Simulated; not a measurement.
Program: an electronic-structure code. Geometries: PBE0-D4/def2-TZVP. ΔE: electronic, gas phase. CBS: MP2 limit from def2 TZ/QZ plus the TZ coupled-cluster correction, frozen cores. This one scheme is used for every species. Functionals use def2-TZVPP. B3LYP here is the variant with VWN-RPA as its local correlation; programs differ in this. Scalar relativity is left out up to krypton. One conformer a species, not always the lowest.

`C[O][Zn][OH]` + `CCl` → `[OH][Zn][CH2]Cl` + CH₃OH  (formal exchange of groups at a Zn–O bond)

| level | ΔE (kcal/mol) | difference from CCSD(T)/CBS |
| --- | --- | --- |
| r2SCAN-D4 | 9.9 | -0.1 |
| B97M-V | 11.0 | 1.0 |
| PBE0-D4 | 8.5 | -1.5 |
| B3LYP-D4 | 10.0 | 0.0 |
| r2SCANh-D4 | 9.8 | -0.2 |
| r2SCAN0-D4 | 9.6 | -0.4 |
| CAM-B3LYP-D4 | 10.6 | 0.6 |
| ωB97M-V | 8.8 | -1.2 |
| PBE-QIDH | 9.6 | -0.4 |
| PBE | 8.6 | -1.4 |
| LC-ωPBE | 9.7 | -0.3 |
| MP2/def2-SVP | 12.5 | 2.5 |
| SCS-MP2/def2-TZVPP | 11.1 | 1.1 |
| CCSD(T)/def2-TZVPP | 10.1 | 0.1 |
| HF/def2-QZVPP | 13.8 | 3.8 |
| CCSD/CBS(def2) | 10.3 | 0.3 |
| CCSD(T)/CBS | 10.0 | 0 |

Largest T1 diagnostic among the species: 0.017.

Leaving LDA and LC-ωPBE aside and taking each functional with its dispersion term where it has one, the values, not all of them listed here, spread over 2.6 kcal/mol, from PBE-D4 to B97M-V. LDA lies −0.9 kcal/mol from PBE without D4. In def2-TZVPP, CCSD(T) changes the Hartree–Fock value by −2.9 kcal/mol (the triples alone add −0.4 kcal/mol) and MP2 by −2.9 kcal/mol. At CCSD(T), def2-SVP lies +2.4 kcal/mol from the extrapolated value and def2-TZVPP +0.1 kcal/mol.

Wall times of runs on species here (5 to 8 atoms): CCSD(T)/def2-SVP single point (2 runs), 0.45 to 0.55 s each on 2 threads; LC-wPBE/def2-TZVPP single point (2 runs), 1.9 to 3.8 s each on 2 to 4 threads; CCSD(T)/def2-TZVPP single point (2 runs), 3 to 6.5 s each on 2 threads; CCSD(T)/def2-QZVPP single point (2 runs), 28 to 87 s each on 2 threads. They ran on Arm Neoverse V1 or Arm Neoverse V2 (where recorded). Some hosts were shared, so the times are rough. The program was a development build.
